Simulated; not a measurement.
Neutral californium, configuration [Rn] 5f10 7s2. Calculated with a radial shooting solver on a logarithmic mesh with Libxc functionals: Dirac Kohn-Sham, PBE, spin-unpolarised, spherical densities, point nucleus; open shells are shared between the two j in proportion to 2j + 1; speed of light set to 171.295 atomic units (1.25 times the physical value, a model run).

Normalised radial functions P(r) = r R(r) (large component), r in bohr:

```
   r/bohr * 5f5/2 (the largest magnitude, 0.985, reaches the edge; | marks zero)
0.0008349                             *
  0.00115                             *
 0.001596                             *
 0.002198                             *
 0.003051                             *
 0.004202                             *
 0.005833                             *
 0.008033                             *
  0.01115                             *
  0.01536                             *
  0.02132                             *
  0.02936                             *
  0.04075                             |*
  0.05612                             | *
  0.07791                             |   *
   0.1073                             |      *
   0.1489                             |           *
   0.2051                             |              *
   0.2847                             |          *
   0.3921                            *|
   0.5443            *                |
   0.7496  *                          |
    1.041   *                         |
    1.433          *                  |
    1.989                   *         |
     2.74                        *    |
    3.803                           * |
    5.237                            *|
     7.27                             *
    10.01                             *
     13.9                             *
```

5f5/2: eigenvalue -7.476 eV, 1 radial node at r = 0.380 bohr, <r> = 1.14 bohr, 90 % of the charge inside 1.83 bohr.

The run behind this took 0.3 s of wall time on one thread (processor not recorded).
